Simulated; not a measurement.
C2H3FSe can be A, `FCC=[Se]`, or B, `CC(F)=[Se]`.

Calculated with an electronic-structure code (gas phase, PBE0-D4/def2-TZVP geometries, no zero-point term in ΔE). CCSD(T)/CBS adds triple-zeta CCSD(T) − MP2 to the extrapolated MP2 energy (def2 sets, frozen cores). Functionals use def2-TZVPP. B3LYP here is the variant with VWN-RPA as its local correlation; programs differ in this. For Se outer-core shells are correlated without core-valence functions, which leaves a few kJ/mol of doubt a bond. Scalar relativity is left out up to krypton. One conformer a species, not always the lowest.

(1) Which isomer does CCSD(T)/CBS put lower? Give the gap. (Estimate.)

(2) Give E(B) − E(A) in kJ/mol with B3LYP-D4, PBE-D4, CCSD/def2-TZVPP, CCSD(T)/def2-SVP, r2SCAN-D4, MP2/def2-TZVPP, B2PLYP. (Best estimate.)

(3) Does the order hold for the free energy at 298.15 K (harmonic terms from PBE0-D4)? (Best estimate.)

Largest T1 diagnostic: 0.015.

Answers

(1) The calculation gave: B, by 49.4 kJ/mol.

(2) Computed: B3LYP-D4 -52.8, PBE-D4 -59.7, CCSD/def2-TZVPP -44.9, CCSD(T)/def2-SVP -48.2, r2SCAN-D4 -61.9, MP2/def2-TZVPP -52.4, B2PLYP -52.7. None reverses the order clearly.

(3) The calculation gave: Yes: G(B) − G(A) = -50.0 kJ/mol, for one conformer each.

Leaving LDA and LC-ωPBE aside and taking each functional with its dispersion term where it has one, the values, not all of them listed here, spread over 13.3 kJ/mol, from r2SCAN-D4 to BHLYP-D4. LDA lies −5.3 kJ/mol from PBE without D4. From PBE to PBE0 (25 % exact exchange), in def2-TZVPP and without D4, E(B) − E(A) moves by +3.9 kJ/mol.

Wall times of runs on species here (7 atoms): PBE-D4/def2-TZVPP single point (2 runs), 2.7 to 3.2 s each; BHLYP-D4/def2-TZVPP single point (2 runs), 3.3 to 3.9 s each; B3LYP-D4/def2-TZVPP single point (2 runs), 4.2 to 5 s each; CCSD(T)/def2-SVP single point (2 runs), 6 to 7 s each; PBE0-D4/def2-TZVP relaxation (2 runs), 22 to 30 s each; PBE0-D4/def2-TZVP vibrational analysis (2 runs), 1.8 to 2.1 min each. They ran on 2 threads of Arm Neoverse V1. The hosts were shared with other jobs. The program was a development build.
